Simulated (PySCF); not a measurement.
Isomers of C3H14N2SSi2.

All values: PBE0/pcSseg-1 (PySCF) at GFN2-xTB geometries, gas phase, one conformer each.

Problem. Rank by the highest IAO charge on any atom, lowest value first.
A. `[CH3:1][S:2][Si@H:3]([CH2:4][CH2:5][NH2:6])[SiH2:7][NH2:8]` with C1–S2–Si3–C4 171°, S2–Si3–C4–C5 52°, Si3–C4–C5–N6 176°, C4–C5–N6–H 63° and -179°, S2–Si3–Si7–N8 163°
B. `[CH3:1][CH2:2][SiH2:3][S:4][Si:5]([CH3:6])([NH2:7])[NH2:8]` with C1–C2–Si3–S4 -178°, C2–Si3–S4–Si5 -57°, Si3–S4–Si5–C6 -49°, S4–Si5–N7–H 38° and 173°, S4–Si5–N8–H -58° and 75°
C. `[CH3:1][N:2]([SiH2:3][NH2:4])[SiH2:5][CH2:6][CH2:7][SH:8]` with C1–N2–Si3–N4 75°, N2–Si3–N4–H -174° and -33°, C1–N2–Si5–C6 -48°, N2–Si5–C6–C7 -155°, Si5–C6–C7–S8 -53°
D. `[CH3:1][CH2:2][Si@@H:3]([NH:4][CH3:5])[S:6][SiH2:7][NH2:8]` with C1–C2–Si3–N4 174°, C2–Si3–N4–C5 -59°, C2–Si3–S6–Si7 172°, Si3–S6–Si7–N8 169°, S6–Si7–N8–H 26° and 169°
E. `[CH3:1][CH:2]([CH3:3])[SiH2:4][S:5][SiH:6]([NH2:7])[NH2:8]` with C1–C2–Si4–S5 -61°, C2–Si4–S5–Si6 -64°, Si4–S5–Si6–N7 69°, S5–Si6–N7–H 33° and 171°, S5–Si6–N8–H -67° and 66°
F. `[CH3:1][NH:2][Si@H:3]([S:4][SiH3:5])[N:6]([CH3:7])[CH3:8]` with C1–N2–Si3–S4 -172°, N2–Si3–S4–Si5 56°, N2–Si3–N6–C7 -56°

Solution. A (+0.606 e), D (+0.955 e), C (+1.014 e), F (+1.049 e), E (+1.064 e), B (+1.185 e).

Problem. Rank by the highest Hirshfeld charge on any atom, lowest value first.
A. `[CH3:1][S:2][SiH2:3][NH:4][SiH2:5][N:6]([CH3:7])[CH3:8]` with C1–S2–Si3–N4 180°, S2–Si3–N4–Si5 -170°, Si3–N4–Si5–N6 -161°, N4–Si5–N6–C7 43°
B. `[CH3:1][N:2]([CH3:3])[Si@@H:4]([CH3:5])[S:6][SiH2:7][NH2:8]` with C1–N2–Si4–C5 50°, N2–Si4–S6–Si7 -170°, Si4–S6–Si7–N8 76°, S6–Si7–N8–H 175° and 36°
C. `[CH3:1][CH2:2][SiH2:3][S:4][Si:5]([CH3:6])([NH2:7])[NH2:8]` with C1–C2–Si3–S4 -178°, C2–Si3–S4–Si5 -57°, Si3–S4–Si5–C6 -49°, S4–Si5–N7–H 38° and 173°, S4–Si5–N8–H -58° and 75°
D. `[CH3:1][S:2][Si@H:3]([CH2:4][CH2:5][NH2:6])[SiH2:7][NH2:8]` with C1–S2–Si3–C4 171°, S2–Si3–C4–C5 52°, Si3–C4–C5–N6 176°, C4–C5–N6–H 63° and -179°, S2–Si3–Si7–N8 163°
E. `[CH3:1][NH:2][Si@H:3]([S:4][SiH3:5])[N:6]([CH3:7])[CH3:8]` with C1–N2–Si3–S4 -172°, N2–Si3–S4–Si5 56°, N2–Si3–N6–C7 -56°

Solution. D (+0.273 e), B (+0.365 e), E (+0.376 e), A (+0.392 e), C (+0.426 e).

Problem. Rank by the lowest Hirshfeld charge on any atom, highest value first.
A. `[CH3:1][N:2]([CH3:3])[Si@@H:4]([CH3:5])[S:6][SiH2:7][NH2:8]` with C1–N2–Si4–C5 50°, N2–Si4–S6–Si7 -170°, Si4–S6–Si7–N8 76°, S6–Si7–N8–H 175° and 36°
B. `[CH3:1][NH:2][Si@H:3]([S:4][SiH3:5])[N:6]([CH3:7])[CH3:8]` with C1–N2–Si3–S4 -172°, N2–Si3–S4–Si5 56°, N2–Si3–N6–C7 -56°
C. `[CH3:1][S:2][Si@H:3]([CH2:4][CH2:5][NH2:6])[SiH2:7][NH2:8]` with C1–S2–Si3–C4 171°, S2–Si3–C4–C5 52°, Si3–C4–C5–N6 176°, C4–C5–N6–H 63° and -179°, S2–Si3–Si7–N8 163°
D. `[CH3:1][CH2:2][NH:3][Si@@H:4]([NH:5][SiH3:6])[S:7][CH3:8]` with C1–C2–N3–Si4 88°, C2–N3–Si4–N5 67°, N3–Si4–N5–Si6 -59°, N3–Si4–S7–C8 71°

Solution. B (-0.242 e), A (-0.307 e), C (-0.317 e), D (-0.334 e).

All values together:

| SMILES | μ (D) | HOMO (eV) | LUMO (eV) | lowest IAO charge (e) | highest IAO charge (e) | lowest Hirshfeld charge (e) | highest Hirshfeld charge (e) |
| --- | --- | --- | --- | --- | --- | --- | --- |
| CN(C)[Si@@H](C)S[SiH2]N | 1.82 | -6.30 | 0.60 | -0.851 (N) | +0.968 (Si) | -0.307 (N) | +0.365 (Si) |
| CCN[Si@@H](N[SiH3])SC | 1.98 | -6.72 | 0.08 | -0.950 (N) | +1.057 (Si) | -0.334 (N) | +0.376 (Si) |
| CC[SiH2]S[Si](C)(N)N | 1.95 | -6.89 | 0.68 | -0.849 (N) | +1.185 (Si) | -0.323 (N) | +0.426 (Si) |
| CS[SiH2]N[SiH2]N(C)C | 0.89 | -6.48 | -0.02 | -0.948 (N) | +1.009 (Si) | -0.325 (N) | +0.392 (Si) |
| CC[Si@@](N)(S)N[SiH2]C | 2.54 | -7.06 | 0.73 | -0.950 (N) | +1.176 (Si) | -0.336 (N) | +0.417 (Si) |
| CN([SiH2]N)[SiH2]CCS | 3.26 | -6.60 | 0.50 | -0.858 (N) | +1.014 (Si) | -0.326 (N) | +0.389 (Si) |
| CC(C)[Si@@H](S)N[SiH2]N | 2.58 | -7.18 | 0.49 | -0.951 (N) | +1.012 (Si) | -0.331 (N) | +0.395 (Si) |
| CC[Si@@H](NC)S[SiH2]N | 0.99 | -6.64 | 0.46 | -0.847 (N) | +0.955 (Si) | -0.321 (N) | +0.366 (Si) |
| CC(C)[SiH2]S[SiH](N)N | 2.05 | -7.00 | 0.70 | -0.847 (N) | +1.064 (Si) | -0.321 (N) | +0.395 (Si) |
| CN[Si@H](S[SiH3])N(C)C | 2.36 | -6.33 | 0.44 | -0.682 (N) | +1.049 (Si) | -0.242 (N) | +0.376 (Si) |
| CS[Si@H](CCN)[SiH2]N | 1.46 | -6.47 | -0.50 | -0.837 (N) | +0.606 (Si) | -0.317 (N) | +0.273 (Si) |
| C[SiH2]S[Si@@H](N)N(C)C | 1.26 | -6.45 | 0.60 | -0.845 (N) | +1.058 (Si) | -0.306 (N) | +0.382 (Si) |

Conformers: `[CH3:1][N:2]([CH3:3])[Si@@H:4]([CH3:5])[S:6][SiH2:7][NH2:8]` with C1–N2–Si4–C5 50°, N2–Si4–S6–Si7 -170°, Si4–S6–Si7–N8 76°, S6–Si7–N8–H 175° and 36°; `[CH3:1][CH2:2][NH:3][Si@@H:4]([NH:5][SiH3:6])[S:7][CH3:8]` with C1–C2–N3–Si4 88°, C2–N3–Si4–N5 67°, N3–Si4–N5–Si6 -59°, N3–Si4–S7–C8 71°; `[CH3:1][CH2:2][SiH2:3][S:4][Si:5]([CH3:6])([NH2:7])[NH2:8]` with C1–C2–Si3–S4 -178°, C2–Si3–S4–Si5 -57°, Si3–S4–Si5–C6 -49°, S4–Si5–N7–H 38° and 173°, S4–Si5–N8–H -58° and 75°; `[CH3:1][S:2][SiH2:3][NH:4][SiH2:5][N:6]([CH3:7])[CH3:8]` with C1–S2–Si3–N4 180°, S2–Si3–N4–Si5 -170°, Si3–N4–Si5–N6 -161°, N4–Si5–N6–C7 43°; `[CH3:1][CH2:2][Si@@:3]([NH2:4])([SH:5])[NH:6][SiH2:7][CH3:8]` with C1–C2–Si3–N4 -55°, C2–Si3–N4–H 162° and -58°, C2–Si3–S5–H -61°, C2–Si3–N6–Si7 -33°, Si3–N6–Si7–C8 176°; `[CH3:1][N:2]([SiH2:3][NH2:4])[SiH2:5][CH2:6][CH2:7][SH:8]` with C1–N2–Si3–N4 75°, N2–Si3–N4–H -174° and -33°, C1–N2–Si5–C6 -48°, N2–Si5–C6–C7 -155°, Si5–C6–C7–S8 -53°; `[CH3:1][CH:2]([CH3:3])[Si@@H:4]([SH:5])[NH:6][SiH2:7][NH2:8]` with C1–C2–Si4–S5 171°, C2–Si4–S5–H 180°, C2–Si4–N6–Si7 61°, Si4–N6–Si7–N8 161°, N6–Si7–N8–H 174° and -49°; `[CH3:1][CH2:2][Si@@H:3]([NH:4][CH3:5])[S:6][SiH2:7][NH2:8]` with C1–C2–Si3–N4 174°, C2–Si3–N4–C5 -59°, C2–Si3–S6–Si7 172°, Si3–S6–Si7–N8 169°, S6–Si7–N8–H 26° and 169°; `[CH3:1][CH:2]([CH3:3])[SiH2:4][S:5][SiH:6]([NH2:7])[NH2:8]` with C1–C2–Si4–S5 -61°, C2–Si4–S5–Si6 -64°, Si4–S5–Si6–N7 69°, S5–Si6–N7–H 33° and 171°, S5–Si6–N8–H -67° and 66°; `[CH3:1][NH:2][Si@H:3]([S:4][SiH3:5])[N:6]([CH3:7])[CH3:8]` with C1–N2–Si3–S4 -172°, N2–Si3–S4–Si5 56°, N2–Si3–N6–C7 -56°; `[CH3:1][S:2][Si@H:3]([CH2:4][CH2:5][NH2:6])[SiH2:7][NH2:8]` with C1–S2–Si3–C4 171°, S2–Si3–C4–C5 52°, Si3–C4–C5–N6 176°, C4–C5–N6–H 63° and -179°, S2–Si3–Si7–N8 163°; `[CH3:1][SiH2:2][S:3][Si@@H:4]([NH2:5])[N:6]([CH3:7])[CH3:8]` with C1–Si2–S3–Si4 170°, Si2–S3–Si4–N5 43°, S3–Si4–N5–H -67° and 69°, S3–Si4–N6–C7 -174°.

Run times: 12 timed runs behind this (PBE0/pcSseg-1 NMR shielding; inputs of 22 atoms) needed 58 s to 3.1 min of wall time each (median 2.2 min), on one thread of various Arm Neoverse and Intel Xeon processors. The hosts were shared with other jobs.
